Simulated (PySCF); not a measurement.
dimethylsulfoxide (C2H6OS), singlet, geometry from GFN2-xTB; DF-MP2/cc-pVDZ in PySCF.

This input is right and runs as meant.

The PySCF input:
```python
from pyscf import gto, scf, mp

mol = gto.M(
    atom='''
S    -0.00638160    0.25789735   -0.45583475
O    -0.01284941    1.45780980    0.37857550
C     1.37076266   -0.79819518    0.18724665
C    -1.35000243   -0.82772888    0.20862756
H     1.27987622   -0.89677085    1.26308812
H    -2.29810816   -0.35220996   -0.01997107
H     1.32489255   -1.76477228   -0.30045787
H     2.30461413   -0.30224775   -0.05614119
H    -1.29083210   -1.79316578   -0.27990241
H    -1.24010316   -0.92412504    1.28289118
''',
    basis='cc-pvdz',
    verbose=4,
)

mf = scf.RHF(mol)
mf = mf.density_fit(auxbasis='def2-universal-jkfit')
mf.kernel()

pt = mp.MP2(mf, frozen=8)
pt.kernel()
print('E(MP2) = %.10f' % pt.e_tot)
```

It converges to -552.16855 Eh.

Edit:
```diff
-pt = mp.MP2(mf, frozen=8)
+pt = mp.MP2(mf)
 pt.kernel()
+pt.frozen = 8
 print('E(MP2) = %.10f' % pt.e_tot)
```

Problem. What happens when this is run?

Solution. frozen was set behind kernel(). The run ends without an error, but with the wrong result: -552.18386 Eh against -552.16855 Eh for the correct input (-9.61 kcal/mol). Signs: MP2 correlation energy -0.6314 Eh in place of -0.6161 Eh.

Edit:
```diff
 pt.kernel()
-print('E(MP2) = %.10f' % pt.e_tot)
+print('E(MP2) = %.10f' % pt.e_corr)
```

Problem. What does the program do after this edit?

Solution. pt.e_corr was printed as the total energy. The run ends without an error and prints the correlation energy, -0.61611 Eh, under the name of the total, which is -552.16855 Eh.

Edit:
```diff
-pt = mp.MP2(mf, frozen=8)
-pt.kernel()
+pt = mp.MP2(mf)
+pt.kernel(8)
 print('E(MP2) = %.10f' % pt.e_tot)
```

Problem. What does the program do after this edit?

Solution. The core count was passed to kernel() in place of the constructor. The run ends without an error, but with the wrong result: -552.18386 Eh against -552.16855 Eh for the correct input (-9.61 kcal/mol). Signs: MP2 correlation energy -0.6314 Eh in place of -0.6161 Eh.

Edit:
```diff
-pt = mp.MP2(mf, frozen=8)
+pt = mp.MP2(mf)
 pt.kernel()
```

Problem. What happens when this is run?

Solution. frozen was left out, so core electrons are correlated in a valence basis. The run ends without an error, but with the wrong result: -552.18386 Eh against -552.16855 Eh for the correct input (-9.61 kcal/mol). Signs: MP2 correlation energy -0.6314 Eh in place of -0.6161 Eh.
